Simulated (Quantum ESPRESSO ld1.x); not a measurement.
Results of a calculation; reference values are marked as such.
All-electron atom: Cf42+ in [Kr] 4d10 4f10. Code: ld1.x of Quantum ESPRESSO 7.5. Model: scalar-relativistic Kohn-Sham, revPBE, spin-unpolarised, spherical densities, point nucleus.

Unscreened Slater integrals over Kohn-Sham orbitals (hartree).

integral,value
"F0(4f,4f)",3.1164
"F2(4f,4f)",1.6548
"F4(4f,4f)",1.0809
"F6(4f,4f)",0.79115
"F0(4f,4d)",2.9811
"F2(4f,4d)",1.4872
"F4(4f,4d)",0.96599
"G1(4f,4d)",1.5462
"G3(4f,4d)",1.0600
"G5(4f,4d)",0.77669
"F0(4f,4p)",3.0053
"F2(4f,4p)",1.5207
"G2(4f,4p)",1.2262
"G4(4f,4p)",0.89449
"F0(4f,4s)",3.1281
"G3(4f,4s)",1.1343
"F0(4d,4d)",2.9097
"F2(4d,4d)",1.4844
"F4(4d,4d)",1.0081
"F0(4d,4p)",2.9285
"F2(4d,4p)",1.5022
"G1(4d,4p)",1.8814
"G3(4d,4p)",1.1994
"F0(4d,4s)",3.0315
"G2(4d,4s)",1.5070
"F0(4p,4p)",2.9548
"F2(4p,4p)",1.5391
"F0(4p,4s)",3.0584
"G1(4p,4s)",2.0338
"F0(4s,4s)",3.1791

Derived for the open shells (J is the average intra-shell exchange parameter used in DFT+U). 4f: F4/F2 = 0.653, F6/F2 = 0.478, J = (286 F2 + 195 F4 + 250 F6)/6435 = 0.1370 hartree.

Cost: the run behind this needed 0.69 s on one thread of Intel Xeon at 2.6 GHz. The host was shared with other jobs, which can slow a run.
